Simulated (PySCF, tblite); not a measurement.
# arsenic trifluoride and dimethyl sulfide

A gas-phase complex of arsenic trifluoride and dimethyl sulfide; neutral, singlet. The structure comes from a short search (6 tight-binding starts) and was relaxed by PBE0-D3(BJ)/def2-SVPD; another way of binding may lie lower. No frequency run checks that it is a minimum.

```json
{"part": "1", "name": "arsenic trifluoride", "SMILES": "F[As](F)F", "atoms": "1–4", "charge": "0", "multiplicity": "1"}
{"part": "2", "name": "dimethyl sulfide", "SMILES": "CSC", "atoms": "5–13", "charge": "0", "multiplicity": "1"}
```

```
atom  part   x (Å)   y (Å)   z (Å)
  F1     1   0.463  -1.182   0.281
 As2     1   0.555   0.506   0.754
  F3     1   1.760   0.965  -0.426
  F4     1  -0.774   0.955  -0.311
  C5     2   2.279  -2.009   2.810
  S6     2   3.019  -0.569   2.013
  C7     2   3.685  -1.341   0.526
  H8     2   1.558  -2.489   2.134
  H9     2   3.055  -2.725   3.109
 H10     2   1.755  -1.656   3.708
 H11     2   4.132  -0.543  -0.079
 H12     2   2.880  -1.817  -0.049
 H13     2   4.456  -2.076   0.791
```

Contacts between parts, classed by geometry: F4–As2···S6 2.968 Å (pnictogen bond, 167°).

Interaction energies are complex less parts, with the parts frozen as they stand in it; counterpoise-corrected, in kcal/mol (PySCF).

(1) How strongly do the parts interact, level by level?

(2) What holds them together? Decompose the wB97M-D3(BJ)/def2-SVPD energy: frozen parts, their antisymmetrised product, then relaxation.

The parts were also relaxed and run alone, at the levels used for the complex: shieldings by PBE0/pcSseg-1; core levels by delta-SCF with SCAN, pcX-2 on the ionised atom and pcseg-1 elsewhere, spin-free X2C (2p3/2 is the spin-free 2p value less a third of a first-order spin-orbit splitting).

(3) What does binding change?

Answers

(1) 
```
                 level  interaction  superposition error removed
wB97M-D3(BJ)/def2-SVPD        -8.54                        -1.90
 PBE0-D3(BJ)/def2-SVPD       -10.39                        -1.96
```

(2) electrostatic -22.8, Pauli repulsion +28.8, orbital relaxation -13.4, dispersion correction -3.0 kcal/mol, which sum to the value before the counterpoise correction; the Pauli term holds the exchange-correlation of the frozen density too. Of the attraction, 58 % is electrostatic, 34 % is orbital relaxation, 8 % is dispersion correction.

(3) 
```json
{"property": "F4–As2 bond (Å)", "alone": "1.737", "in the complex": "1.762", "change": "+0.025"}
{"property": "shielding of As2 (ppm)", "alone": "978.7", "in the complex": "1045.9", "change": "+67.2"}
{"property": "shielding of S6 (ppm)", "alone": "594.8", "in the complex": "566.0", "change": "-28.8"}
{"property": "shielding of F4 (ppm)", "alone": "192.4", "in the complex": "187.8", "change": "-4.6"}
{"property": "F1 1s core level (eV)", "alone": "692.72", "in the complex": "691.78", "change": "-0.94"}
{"property": "F3 1s core level (eV)", "alone": "692.72", "in the complex": "691.76", "change": "-0.96"}
{"property": "S6 2p3/2 core level (eV)", "alone": "169.16", "in the complex": "169.72", "change": "+0.56"}
```

Shieldings and excitations lack spin-orbit coupling, which matters at and next to atoms heavier than Zn.

Cost: on one thread of Intel Xeon 6975P-C, PBE0/pcSseg-1 NMR shielding in PySCF, 29 s. The hosts were shared, so the times are rough.
